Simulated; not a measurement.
A set of 12 reactions (redistribution), with CCSD(T)/CBS values in kJ/mol:

```tsv
reaction	ΔE
`B[CH2][SnH3]` + `[CH3][GeH2][I]` → `[SnH3][I]` + `B[CH2][GeH2][CH3]`	-16.6
`BO[SiH3]` + `C[CH2][Al]([CH3])[OH]` → `CCBO[SiH3]` + `[CH3][AlH][OH]`	-16.4
`[F][AlH][SiH2][SiH2][AlH2]` + `CO[CH2][GaH2]` → `[AlH2][SiH2][SiH2][GaH2]` + `CO[CH2][AlH][F]`	37.2
`COB[SiH2][SiH3]` + `NB1C[SiH2]1` → `NB[SiH2][SiH3]` + `COB1C[SiH2]1`	-4.2
`C[O][GeH2][Cl]` + `[AlH2]/[N]=C\S` → `S/C=[N]/[GeH2][Cl]` + `C[O][AlH2]`	-32.9
`C[B]([GaH2])CO` + `OBCl` → `CB(O)CO` + `Cl[BH][GaH2]`	28.7
`[F][SnH2][AsH2]` + `CO[SiH]([SiH3])S` → `[SiH3][SiH](S)[AsH2]` + `C[O][SnH2][F]`	94.4
`CB(C)N[SiH3]` + `O[CH2][GeH3]` → `CB(C)CO` + `[SiH3][NH][GeH3]`	91.5
`CO[SiH](F)[O][GeH3]` + `[CH3][SnH]([OH])[F]` → `F[SiH](F)[O][GeH3]` + `C[O][SnH]([CH3])[OH]`	0.8
`C[S][Sn][SH]` + `CC(C)[O][Sn][Cl]` → `CC(C)[O][Sn][SH]` + `C[S][Sn][Cl]`	9.8
`BC(N)=[Se]` + `FC[SiH2]S` → `BC[SiH2]S` + `NC(F)=[Se]`	-19.4
`F[SiH2]N[Si](F)(Cl)Cl` + `N[SiH2][SiH3]` → `N[Si](F)(Cl)Cl` + `F[SiH2]N[SiH2][SiH3]`	-8.9
```

Isolated molecules relaxed with PBE0-D4/def2-TZVP; ΔE leaves out vibrations. CBS: MP2 limit from def2 TZ/QZ plus the TZ coupled-cluster correction, frozen cores. This one scheme is used for every species. Double bonds are as drawn, so ΔE can hold a change between cis and trans. DFT in def2-TZVPP. B3LYP here is the variant with VWN-RPA as its local correlation; programs differ in this. def2 core potentials past Kr. For As, Ga, Ge, I, Se, Sn outer-core shells are correlated without core-valence functions, which leaves a few kJ/mol of doubt a bond. Scalar relativity is left out up to krypton. One conformer a species, not always the lowest. Close contacts that the SMILES don't draw, and that count in the energies: Al···F 1.96 Å in `[F][AlH][SiH2][SiH2][AlH2]`; O···Ga 2.33 Å in `C[B]([GaH2])CO`; Se···B 2.27 Å in `BC(N)=[Se]`.

Problem. Give the mean, mean absolute and largest difference (level minus CCSD(T)/CBS, kJ/mol) for: PBE-D4, r2SCAN-D4, PBE0-D4, B3LYP-D4, ωB97M-V, B2PLYP, PBE, r2SCAN, HF/def2-TZVPP, MP2/def2-TZVPP, CCSD/def2-TZVPP, HF/def2-QZVPP, SCS-MP2/def2-QZVPP, CCSD/CBS(def2). (Estimate.)

Solution. The program gave:
```tsv
level	mean	mean absolute	largest
PBE-D4	0.6	4.0	11.7
r2SCAN-D4	0.5	2.5	6.0
PBE0-D4	0.3	2.1	5.3
B3LYP-D4	0.5	3.0	-11.2
ωB97M-V	0.5	2.2	6.6
B2PLYP	-0.3	2.4	-10.1
PBE	0.1	4.1	-13.6
r2SCAN	0.4	2.6	6.1
HF/def2-TZVPP	-3.0	8.0	-23.0
MP2/def2-TZVPP	-0.1	2.1	5.1
CCSD/def2-TZVPP	-0.4	1.5	-3.4
HF/def2-QZVPP	-3.1	8.1	-23.7
SCS-MP2/def2-QZVPP	-0.6	1.5	-4.7
CCSD/CBS(def2)	-0.4	1.4	3.3
```

The largest T1 diagnostic in the set is 0.018, for `BC(N)=[Se]` (customary mark 0.02).

CCSD(T)/CBS is a level of theory with its own doubt, and the functionals carry their triple-zeta basis error, so these figures describe this set and don't rank the functionals.

Wall-clock times of runs on species here (5 to 15 atoms): PBE-D4/def2-TZVPP single point (48 runs), 0.85 to 39 s each on 2 to 4 threads, plus one NVIDIA H100 GPU for 5 of the runs; r2SCAN-D4/def2-TZVPP single point (48 runs), 1.6 to 29 s each on 2 to 4 threads, plus one NVIDIA H100 GPU for 5 of the runs; CCSD(T)/def2-QZVPP single point (4 runs), 12 s to 4.8 min each on 2 threads, plus one NVIDIA H100 GPU for 3 of the runs; PBE0-D4/def2-TZVP vibrational analysis (33 runs), 25 s to 10 min each on 2 to 4 threads, plus one NVIDIA H100 GPU for 3 of the runs. They ran on various AMD EPYC, Arm Neoverse and Intel Xeon processors (where recorded). Some hosts and some GPUs were shared with other jobs. The program was a development build.
